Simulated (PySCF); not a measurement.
C₂H₇FOSi₂. Atoms are numbered in the order given.

```xyz
13

C      2.6180    -0.6266     0.2269
C      1.6760     0.2229     0.6863
Si     0.3221     0.8791    -0.4116
F      0.5548     0.2079    -1.8902
O     -1.1801     0.4440     0.1541
Si    -1.9509    -0.8852     0.8366
H      2.6270    -0.9554    -0.8264
H      3.4151    -1.0293     0.8758
H      1.7053     0.5270     1.7496
H      0.3088     2.3623    -0.5812
H     -1.2088    -1.3470     2.0620
H     -3.3360    -0.4567     1.2200
H     -2.0243    -2.0170    -0.1502
```
Charge 0, spin multiplicity 1.

Geometry optimised at PBE-D3(BJ)/def2-SVP. The structure was generated by enumeration; whether it is a known compound was not checked. The values are those of a single conformer.

All values below come from PBE/def2-TZVP in PySCF.

ESP charges are fitted to the potential on shells at 1.4 to 2.0 van der Waals radii. Atomic charges (e):

```
atom    IAO  Löwdin  Mulliken  ESP fit  meta-Löwdin
----  -----  ------  --------  -------  -----------
C1    -0.26   -0.19     -0.24    -0.32        -0.20
C2    -0.47   -0.30     -0.23    -0.25        -0.39
Si3    1.34    0.08      0.58     0.56         1.19
F4    -0.52    0.00     -0.30    -0.25        -0.49
O5    -0.84    0.00     -0.34    -0.32        -0.78
Si6    0.80    0.15      0.26     0.31         0.68
H7     0.16    0.13      0.14     0.18         0.13
H8     0.15    0.12      0.13     0.16         0.13
H9     0.16    0.14      0.12     0.16         0.13
H10   -0.15   -0.03     -0.05    -0.08        -0.11
H11   -0.13   -0.04     -0.03    -0.06        -0.10
H12   -0.12   -0.04     -0.02    -0.05        -0.09
H13   -0.13   -0.04     -0.03    -0.04        -0.09
```

Computed Mayer and Wiberg (Löwdin basis) orders of the bonds:
```json
[
 {"bond": "C1–C2", "Mayer": "1.92", "Wiberg": "2.20"},
 {"bond": "C2–Si3", "Mayer": "0.98", "Wiberg": "1.11"},
 {"bond": "Si3–F4", "Mayer": "1.12", "Wiberg": "1.67"},
 {"bond": "Si3–O5", "Mayer": "1.19", "Wiberg": "1.57"},
 {"bond": "O5–Si6", "Mayer": "1.14", "Wiberg": "1.55"},
 {"bond": "C1–H7", "Mayer": "0.94", "Wiberg": "0.89"},
 {"bond": "C1–H8", "Mayer": "0.94", "Wiberg": "0.89"},
 {"bond": "C2–H9", "Mayer": "0.92", "Wiberg": "0.84"},
 {"bond": "Si3–H10", "Mayer": "0.92", "Wiberg": "0.90"},
 {"bond": "Si6–H11", "Mayer": "0.93", "Wiberg": "0.96"},
 {"bond": "Si6–H12", "Mayer": "0.94", "Wiberg": "0.97"},
 {"bond": "Si6–H13", "Mayer": "0.93", "Wiberg": "0.97"}
]
```
